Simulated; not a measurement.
Relaxation of CH4ClNSi (8 atoms, charge 0, multiplicity 1), to a largest force component of 0.015 eV/Å in at most 40 steps.

Method: RKS PBE0-D4/def2-SVP.

```xyz
8
Properties=species:S:1:pos:R:3:forces:R:3
C -0.827 1.345 -0.177 -0.08 0.61 0.51
N -0.035 0.571 0.394 0.32 -1.01 -0.42
Si 0.831 0.532 1.879 -0.62 -0.15 -0.42
Cl 2.755 0.423 1.302 1.17 -0.06 -0.15
H -1.269 1.172 -1.162 -0.03 -0.30 -0.40
H -1.115 2.270 0.318 -0.53 0.86 0.03
H 0.399 -0.720 2.482 -0.10 -0.46 0.47
H 0.709 1.668 2.793 -0.13 0.51 0.37
```

Question: Where does it end, and by what steps?

Answer: The run converged. After 12 steps the energy has fallen by 0.171 eV; H8 moved furthest, 0.29 Å.

| step | energy less start (eV) | largest force component (eV/Å) | accepted |
| --- | --- | --- | --- |
| 0 | 0.0000 | 1.170 | yes |
| 1 | -0.1188 | 0.534 | yes |
| 2 | -0.1308 | 0.496 | yes |
| 3 | -0.1393 | 0.260 | yes |
| 4 | -0.1617 | 0.234 | yes |
| 5 | -0.1406 | 0.314 | no |
| 6 | -0.1683 | 0.120 | yes |
| 7 | -0.1694 | 0.065 | yes |
| 8 | -0.1677 | 0.139 | no |
| 9 | -0.1701 | 0.039 | yes |
| 10 | -0.1706 | 0.046 | yes |
| 11 | -0.1704 | 0.083 | no |
| 12 | -0.1709 | 0.013 | yes |

```xyz
8
Properties=species:S:1:pos:R:3
C -0.805 1.357 -0.126
N -0.042 0.434 0.276
Si 0.813 0.481 1.799
Cl 2.833 0.432 1.394
H -1.324 1.270 -1.099
H -1.012 2.295 0.434
H 0.456 -0.734 2.575
H 0.527 1.727 2.575
```

The run took 51 s on 1 thread of Arm Neoverse V1, with other jobs on the host, peak memory 0.16 GiB.
